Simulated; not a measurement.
Results at the PBE0-D4/def2-TZVP geometry: size of the dipole moment (ωB97M-V/def2-TZVPP) 0.78 D; ideal-gas entropy at 298 K and 1 bar (rigid rotor, harmonic PBE0-D4/def2-TZVP) 323 J/(mol·K); size of the dipole moment (PBE/def2-TZVPP) 0.71 D.

Each molecule was computed in one conformer, which needn't be the lowest.

Task: Which molecule gave them?
A. `F[Si]1(F)O[SiH2]1`
B. `C=CC1C[SiH2]1`
C. `B1CBO1`
D. `BCCBC`

Result: B. The others give `B1CBO1`: 1.19, 269, 1.14; `F[Si]1(F)O[SiH2]1`: 2.38, 322, 2.10; `BCCBC`: 0.96, 361, 1.16.

Wall-clock times of runs on species here: PBE0-D4/def2-TZVP vibrational analysis (4 runs), 45 s to 3.6 min each. They ran on 2 to 4 threads of Arm Neoverse V1 (where recorded). Some shared hosts; development build.
